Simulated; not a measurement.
Program: an electronic-structure code. Geometries: PBE0-D4/def2-TZVP. ΔE: electronic, gas phase. CCSD(T)/CBS is the MP2 limit (def2-TZVPP, def2-QZVPP) plus CCSD(T) − MP2 in def2-TZVPP, frozen cores. This one scheme is used for every species. DFT in def2-TZVPP. One conformer a species, not always the lowest.

Consider the ligand exchange at the Si–S bond: `CO[SiH2]S[SiH2]Cl` + CH₃OH → `CO[SiH2]OC` + `S[SiH2]Cl`.

| level | ΔE (kJ/mol) |
| --- | --- |
| PBE-D4 | -28.1 |
| PBE0-D4 | -29.8 |
| r2SCAN | -40.7 |
| CCSD/CBS(def2) | -43.3 |

Question: What does CCSD(T)/CBS give? (An estimate is asked.)

Answer: Computed: -39.2 kJ/mol. The listed levels differ from it by 11.1, 9.4, -1.5, -4.1 kJ/mol.

Largest T1 diagnostic among the species: 0.011.

In def2-TZVPP, CCSD(T) changes the Hartree–Fock value by +20.1 kJ/mol (the triples alone add +4.1 kJ/mol) and MP2 changes it by +24.7 kJ/mol. The D4 term adds +13.6 kJ/mol with B3LYP and +7.8 kJ/mol with PBE0; it sums over pairs of atoms, weighted by their polarisabilities, and B3LYP, whose exchange is more repulsive, gets the larger term.

B3LYP here is the variant with VWN-RPA as its local correlation; programs differ in this.

CCSD(T)/CBS has its own doubt, a few kJ/mol and more with outer-core shells, so smaller differences from it don't rank the levels.

Wall times of runs on species here (6 to 13 atoms): PBE-D4/def2-TZVPP single point (4 runs), 1.4 to 10 s each on 2 to 4 threads, plus one NVIDIA H100 GPU for one of the runs; CCSD(T)/def2-QZVPP single point, 87 s on 2 threads. They ran on AMD EPYC 7R13 or Intel Xeon Platinum 8259CL (where recorded). Some hosts and some GPUs were shared with other jobs. The program was a development build.
